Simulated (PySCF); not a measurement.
PySCF job for C4H8BN, SMILES CB1C=N[C@H]1C, PBE0-D3(BJ)/def2-SVP. Geometry: PBE0-D3(BJ)/def2-SVP. The structure was generated by enumeration; whether it is a known compound was not checked.

```python
import numpy as np
from pyscf import gto, scf, dft, df
from pyscf.hessian import thermo

mol = gto.M(
    atom='''
    C     1.96901349   -0.48463077   -0.48995842
    B     0.77056260    0.01795993    0.37919314
    C     0.30806693    1.41995815    0.78944180
    N    -0.83161384    1.11044360    0.24039544
    C    -0.76939053   -0.38421748    0.36383619
    C    -1.41601662   -1.16290070   -0.75621337
    H     1.68038086   -0.43503224   -1.55500816
    H     2.89127220    0.10033068   -0.36433997
    H     2.18514324   -1.54547894   -0.28306501
    H     0.61002706    2.45642607    0.98188667
    H    -1.19065184   -0.65160760    1.34246555
    H    -1.27753369   -2.24353243   -0.59954742
    H    -0.98178083   -0.90819010   -1.73506053
    H    -2.49841286   -0.96507569   -0.80870222
    ''',
    basis='def2-SVP',
    charge=0,
    spin=0,
    max_memory=1600,
    verbose=3,
)
mf = dft.RKS(mol, xc='pbe0').density_fit(auxbasis='def2-universal-jkfit')
mf.disp = 'd3bj'
mf.grids.level = 3
mf.conv_tol = 1e-11
mf.max_cycle = 100
mf.kernel()

# analytic Hessian; the response equations are solved on a coarser grid
h, args, fine = mf.Hessian(), (mf.mo_energy, mf.mo_coeff, mf.mo_occ), mf.grids
h.max_memory = max(150, 2.5e-5 * df.make_auxmol(mol, mf.with_df.auxbasis).nao * mol.nelec[0] * (mol.nelec[0] + mol.nao))  # MB; small integral blocks
h1ao = h.make_h1(mf.mo_coeff, mf.mo_occ)
mf.grids = dft.Grids(mol).set(level=1).build(with_non0tab=True)
mo1, mo_e1 = h.solve_mo1(*args, h1ao)
mf.grids = fine
hess = h.hess_elec(*args, mo1, mo_e1, h1ao) + h.hess_nuc()
if mf.do_disp():
    hess += h.get_dispersion()
for i in range(mol.natm):  # the analytic DFT Hessian lacks the response of the grid: restore translational invariance
    hess[i, i] -= hess[i].sum(axis=0)
hess = (hess + hess.transpose(1, 0, 3, 2)) / 2
vib = thermo.harmonic_analysis(mol, hess, imaginary_freq=False)
thermo.dump_normal_mode(mol, vib)
th = thermo.thermo(mf, vib['freq_au'][vib['freq_au'] > 0], 298.15, 101325)
thermo.dump_thermo(mol, th)
g0 = mf.nuc_grad_method().set(verbose=0).kernel()

# dipole derivatives [dipole axis, atom, xyz] from the same response
r, irp = mol.intor('int1e_r'), mol.intor('int1e_irp').reshape(3, 3, mol.nao, mol.nao)
sl, dm0, ok = mol.aoslice_by_atom(), np.array(mf.make_rdm1()), []
dmu = np.einsum('a,xt->xat', mol.atom_charges(), np.eye(3))
for a, (_, _, p0, p1) in enumerate(sl):
    dmu[:, a] += 2 * np.einsum('xtij,ij->xt', irp[:, :, :, p0:p1], dm0.reshape(-1, mol.nao, mol.nao).sum(0)[:, p0:p1])
    for u, c, occ, f in [(mo1, mf.mo_coeff, mf.mo_occ, 4)]:
        dmu[:, a] -= f * np.einsum('tui,xuv,vi->xt', u[a], r, c[:, occ > 0], optimize=True)
L = vib['norm_mode']
ir = 974.8801 * (np.einsum('xat,kat->kx', dmu, L) ** 2).sum(1)       # km/mol
apt = np.einsum('xax->a', dmu) / 3

# polarisability derivatives from nuclear gradients in small electric fields
h0, F = mf.get_hcore(), 0.005
def in_field(f, guess):
    m = mf.copy()
    m.verbose, m.conv_tol, m.conv_tol_grad = 0, 1e-11, 2e-7
    m.get_hcore = lambda *a: h0 + np.einsum('x,xij->ij', f, r)
    m.kernel(guess)
    ok.append(m.converged)
    dm = np.array(m.make_rdm1())
    g = m.nuc_grad_method().kernel() - np.outer(mol.atom_charges(), f)
    for a, (_, _, p0, p1) in enumerate(sl):
        g[a] -= 2 * np.einsum('x,xtij,ij->t', f, irp[:, :, :, p0:p1], dm[:, p0:p1])
    return g, -np.einsum('xij,ij->x', r, dm), dm
E = np.eye(3) * F
g0, _, dm0 = in_field(np.zeros(3), dm0)
gp = [in_field(e, dm0) for e in E]
gm = [in_field(-e, 2 * dm0 - p[2]) for e, p in zip(E, gp)]
alpha = np.array([(p[1] - q[1]) / (2 * F) for p, q in zip(gp, gm)])  # bohr^3
check = abs(np.array([-(p[0] - q[0]) / (2 * F) for p, q in zip(gp, gm)]) - dmu).max()
print('static polarisability / bohr^3:', alpha.round(3))
print('largest difference of analytic and finite-field dipole derivatives / e:', check)
da = np.zeros((3, 3, mol.natm, 3))
for x in range(3):
    da[x, x] = -(gp[x][0] + gm[x][0] - 2 * g0) / F**2
for x, y in ((0, 1), (0, 2), (1, 2)):
    up, down = in_field(E[x] + E[y], gp[x][2] + gp[y][2] - dm0), in_field(-E[x] - E[y], gm[x][2] + gm[y][2] - dm0)
    both = -(up[0] + down[0] - 2 * g0) / F**2
    da[x, y] = da[y, x] = (both - da[x, x] - da[y, y]) / 2
aq = np.einsum('xyat,kat->kxy', da, L) * 0.529177210903**2           # A^2/amu^1/2
a = np.einsum('kxx->k', aq) / 3
g2 = 1.5 * (aq**2).sum((1, 2)) - 4.5 * a**2
raman, depol = 45 * a**2 + 7 * g2, 3 * g2 / (45 * a**2 + 4 * g2 + 1e-12)
print('mode   freq/cm-1   IR/(km/mol)   Raman/(A^4/amu)   depolarisation')
for k, w in enumerate(vib['freq_wavenumber']):
    print(f'{k + 1:4d} {w:11.2f} {ir[k]:13.3f} {raman[k]:17.3f} {depol[k]:16.3f}')
print('max |gradient| / (hartree/bohr):', abs(g0).max())
print('APT charges:', apt.round(4))
```

Program output:

```
[...]
Force const [Dyne/A]                1.8695              2.0393              1.3350
Char temp [K]                    1986.5820           2013.4878           2048.8706
Normal mode                   x     y     z       x     y     z       x     y     z
       0   C                 0.04 -0.03 -0.04    0.03 -0.02 -0.03   -0.04 -0.03  0.03
       1   B                -0.10  0.06  0.05   -0.08  0.03  0.03    0.03 -0.05 -0.02
       2   C                 0.03 -0.06 -0.02    0.03 -0.05 -0.01   -0.02  0.03  0.00
       3   N                -0.00  0.01  0.00   -0.01  0.00 -0.01    0.01 -0.00  0.00
       4   C                 0.05  0.02 -0.00    0.08  0.06  0.04   -0.01  0.00 -0.00
       5   C                 0.02  0.05  0.07   -0.08 -0.07 -0.06    0.01  0.01  0.00
       6   H                -0.09  0.18  0.00   -0.04  0.18 -0.00    0.36  0.55 -0.05
       7   H                 0.03 -0.02  0.02    0.04 -0.03 -0.05   -0.01  0.06 -0.55
       8   H                 0.04  0.02  0.20    0.03  0.02  0.18   -0.05  0.04  0.36
       9   H                -0.20 -0.01 -0.05   -0.15 -0.00 -0.02    0.08  0.00  0.03
      10   H                -0.06 -0.08 -0.09   -0.11 -0.20 -0.10    0.01 -0.01  0.01
      11   H                -0.15 -0.05 -0.38    0.38  0.03  0.16   -0.07 -0.01 -0.02
      12   H                -0.14 -0.29 -0.09    0.17  0.12  0.10    0.01 -0.00  0.00
      13   H                -0.03 -0.26 -0.27    0.00  0.36  0.10   -0.00 -0.05  0.03
Mode                                24                  25                  26
Irrep
Freq [cm^-1]                     1438.0432           1460.4645           1469.5763
Reduced mass [au]                   1.1112              1.0926              1.0556
Force const [Dyne/A]                1.3539              1.3731              1.3432
Char temp [K]                    2069.0239           2101.2832           2114.3930
Normal mode                   x     y     z       x     y     z       x     y     z
       0   C                 0.07 -0.02  0.02   -0.01  0.00  0.01   -0.00  0.00 -0.00
       1   B                -0.03  0.02  0.04    0.03 -0.01 -0.01   -0.00 -0.00 -0.00
       2   C                 0.01 -0.02 -0.01   -0.01  0.02  0.00    0.01  0.00  0.01
       3   N                -0.00  0.00 -0.00    0.00  0.00  0.00   -0.01 -0.01 -0.00
       4   C                 0.02  0.01 -0.00   -0.05 -0.02 -0.00    0.01  0.03 -0.00
       5   C                -0.01 -0.00 -0.00   -0.02  0.02  0.03   -0.02  0.03 -0.04
       6   H                 0.20 -0.16 -0.03    0.03 -0.03 -0.00   -0.04 -0.02  0.01
       7   H                -0.27  0.54 -0.19   -0.02  0.02 -0.02    0.02 -0.04  0.04
       8   H                -0.57 -0.20 -0.24   -0.03 -0.01 -0.04    0.03  0.01  0.00
       9   H                -0.05 -0.01 -0.02    0.04  0.01  0.01    0.01  0.01  0.00
      10   H                 0.00 -0.03 -0.02    0.07  0.07  0.07   -0.04 -0.07 -0.05
      11   H                -0.01 -0.00 -0.01    0.49  0.02 -0.43   -0.20 -0.04 -0.23
      12   H                 0.04  0.00  0.02    0.03 -0.54 -0.10    0.59 -0.18  0.19
      13   H                -0.01 -0.03  0.02    0.05  0.38  0.10   -0.10 -0.30  0.57
Mode                                27                  28                  29
Irrep
Freq [cm^-1]                     1577.7515           3047.3903           3053.9090
Reduced mass [au]                   8.5144              1.0399              1.0375
Force const [Dyne/A]               12.4877              5.6900              5.7010
Char temp [K]                    2270.0331           4384.5161           4393.8951
Normal mode                   x     y     z       x     y     z       x     y     z
       0   C                -0.00  0.01  0.00   -0.03  0.02  0.04    0.00 -0.00 -0.00
       1   B                 0.01 -0.03  0.00    0.00 -0.00 -0.00    0.00  0.00 -0.00
       2   C                 0.18  0.04  0.09    0.00 -0.00  0.00   -0.00 -0.00 -0.00
       3   N                -0.16 -0.03 -0.07   -0.00 -0.00 -0.00   -0.00  0.00  0.00
       4   C                 0.01 -0.02 -0.01    0.00  0.00 -0.00    0.00  0.00  0.00
       5   C                 0.00  0.01  0.00   -0.00 -0.00 -0.00   -0.03 -0.02 -0.04
       6   H                 0.02  0.01 -0.00   -0.18  0.03 -0.65    0.01 -0.00  0.04
       7   H                 0.00 -0.01 -0.02    0.38  0.25  0.06   -0.03 -0.02 -0.00
       8   H                -0.02  0.01  0.02    0.10 -0.52  0.11   -0.01  0.04 -0.01
       9   H                -0.05  0.15 -0.02   -0.00  0.00  0.00    0.00  0.00  0.00
      10   H                -0.02  0.10  0.02   -0.00 -0.00  0.01   -0.00 -0.00  0.01
      11   H                 0.01  0.01  0.02   -0.01  0.04 -0.01   -0.07  0.52 -0.08
      12   H                -0.03 -0.00 -0.01   -0.02 -0.01  0.04   -0.23 -0.13  0.49
      13   H                -0.00 -0.01 -0.03    0.04 -0.01  0.00    0.60 -0.12  0.02
Mode                                30                  31                  32
Irrep
Freq [cm^-1]                     3126.2118           3130.5614           3146.8656
Reduced mass [au]                   1.0887              1.0964              1.1031
Force const [Dyne/A]                6.2688              6.3307              6.4362
Char temp [K]                    4497.9227           4504.1809           4527.6390
Normal mode                   x     y     z       x     y     z       x     y     z
       0   C                -0.00  0.00 -0.01   -0.04  0.04 -0.06   -0.00 -0.00  0.00
       1   B                -0.00  0.00 -0.00    0.00  0.00 -0.00    0.00  0.00  0.00
       2   C                 0.00  0.00  0.00   -0.00 -0.00 -0.00   -0.00 -0.00 -0.00
       3   N                 0.00 -0.00  0.00    0.00 -0.00 -0.00    0.00 -0.00 -0.00
       4   C                 0.03  0.02 -0.07   -0.00 -0.00  0.01   -0.01 -0.00  0.02
       5   C                -0.02 -0.01  0.02   -0.00 -0.00  0.00   -0.08  0.03  0.02
       6   H                 0.01 -0.00  0.05    0.16 -0.02  0.63   -0.00  0.00 -0.02
       7   H                 0.01  0.01  0.00    0.16  0.11  0.01    0.01  0.01  0.00
       8   H                 0.01 -0.05  0.01    0.13 -0.64  0.11   -0.00  0.02 -0.00
       9   H                -0.01 -0.04 -0.01    0.00  0.01  0.00    0.00  0.02  0.00
      10   H                -0.34 -0.21  0.80    0.03  0.02 -0.08    0.08  0.05 -0.20
      11   H                -0.02  0.07 -0.01   -0.00  0.00 -0.00    0.04 -0.37  0.06
      12   H                 0.10  0.06 -0.23    0.00  0.00 -0.00    0.16  0.11 -0.38
      13   H                 0.15 -0.03  0.01    0.01 -0.00  0.00    0.71 -0.13  0.03
Mode                                33                  34                  35
Irrep
Freq [cm^-1]                     3156.1020           3166.3966           3185.8254
Reduced mass [au]                   1.1029              1.1032              1.0996
Force const [Dyne/A]                6.4729              6.5170              6.5758
Char temp [K]                    4540.9281           4555.7397           4583.6934
Normal mode                   x     y     z       x     y     z       x     y     z
       0   C                -0.00  0.00 -0.00   -0.05 -0.07 -0.02   -0.00 -0.00  0.00
       1   B                -0.00 -0.00 -0.00   -0.00 -0.00 -0.00    0.00 -0.01 -0.00
       2   C                 0.00  0.00  0.00   -0.00 -0.00 -0.00    0.02  0.08  0.02
       3   N                 0.00 -0.00  0.00   -0.00  0.00  0.00   -0.00  0.00 -0.00
       4   C                 0.01  0.00 -0.02    0.00  0.00 -0.00   -0.00 -0.00  0.00
       5   C                 0.01  0.07 -0.05    0.00  0.00 -0.00   -0.00 -0.00  0.00
       6   H                 0.00 -0.00  0.02    0.04 -0.02  0.19    0.00  0.00  0.00
       7   H                -0.00 -0.00 -0.00    0.69  0.43  0.09    0.01  0.01  0.00
       8   H                 0.00 -0.02  0.00   -0.10  0.42 -0.09   -0.00  0.01 -0.00
       9   H                -0.00 -0.02 -0.00    0.00  0.01  0.00   -0.26 -0.90 -0.17
      10   H                -0.08 -0.05  0.20   -0.00 -0.00  0.01    0.02  0.01 -0.04
      11   H                 0.09 -0.69  0.10    0.00  0.00 -0.00    0.00  0.00  0.00
      12   H                -0.24 -0.13  0.53   -0.01 -0.00  0.01    0.00  0.00 -0.00
      13   H                 0.06  0.00 -0.01   -0.01  0.00 -0.00    0.01 -0.00  0.00
temperature 298.1500 [K]
pressure 101325.00 [Pa]
Rotational constants [GHz] 4.76460 3.71442 2.31057
Symmetry number 1
Zero-point energy (ZPE) 0.11592 [Eh]   304341.997 [J/mol]
                           tot       elec      trans        rot        vib
Entropy [J/mol/K]       344.641      0.000    163.540    110.735     70.366
Cv [J/mol/K]            103.463      0.000     12.472     12.472     78.520
Cp [J/mol/K]            111.778      0.000     20.786     12.472     78.520
Internal energy [J/mol]                      3718.434   3718.434 315673.857
Internal energy [Eh]   -236.21324  -236.33630
Enthalpy [J/mol]                             6197.391   3718.434 315673.857
Enthalpy [Eh]          -236.21229
Gibbs free energy [J/mol]                  -42562.202 -29297.202 294694.373
Gibbs free energy [Eh] -236.25143
static polarisability / bohr^3: [[65.64   3.019  2.206]
 [ 3.022 61.939  6.524]
 [ 2.205  6.52  48.71 ]]
largest difference of analytic and finite-field dipole derivatives / e: 0.0005766539016041627
mode   freq/cm-1   IR/(km/mol)   Raman/(A^4/amu)   depolarisation
   1       49.55         0.743             0.135            0.657
   2      161.60         7.320             0.466            0.724
   3      175.08         0.782             1.017            0.647
   4      207.30         4.491             0.340            0.724
   5      319.79         1.758             2.545            0.748
   6      378.24         7.569             0.720            0.750
   7      509.06        17.140             1.771            0.314
   8      581.11         5.632             3.960            0.720
   9      723.87        14.257            14.060            0.054
  10      801.58         1.837             8.570            0.388
  11      824.54         1.649             2.266            0.719
  12      847.02        22.198             2.868            0.636
  13      911.57        17.272             2.699            0.721
  14      987.27        26.760             3.269            0.668
  15     1042.55        16.831             5.994            0.744
  16     1078.13         6.795             1.357            0.355
  17     1112.72        18.207             2.094            0.110
  18     1151.75        18.445             3.308            0.722
  19     1229.82         4.680             5.744            0.492
  20     1289.89        13.356             6.055            0.652
  21     1336.25        34.159             5.665            0.401
  22     1380.74        40.651             2.702            0.184
  23     1399.44        36.497             7.343            0.381
  24     1424.04        11.994            10.025            0.701
  25     1438.04         9.500            12.693            0.735
  26     1460.46        19.294            15.153            0.749
  27     1469.58         8.240            13.180            0.749
  28     1577.75         4.248            12.614            0.089
  29     3047.39         0.743           121.677            0.006
  30     3053.91        19.754           160.928            0.016
  31     3126.21         2.017           107.132            0.399
  32     3130.56         3.961            68.505            0.722
  33     3146.87        16.601            75.119            0.672
  34     3156.10        15.872            52.421            0.648
  35     3166.40         9.048            83.894            0.704
  36     3185.83        13.605           176.120            0.309
max |gradient| / (hartree/bohr): 3.581214780830507e-05
APT charges: [-0.26    0.5931 -0.0192 -0.4713  0.0692  0.0134  0.0354  0.0111  0.0258
  0.0346 -0.0155 -0.     -0.0062 -0.0103]
```

The calculation finished and met its thresholds.

Cost: very roughly 6 core-minutes.
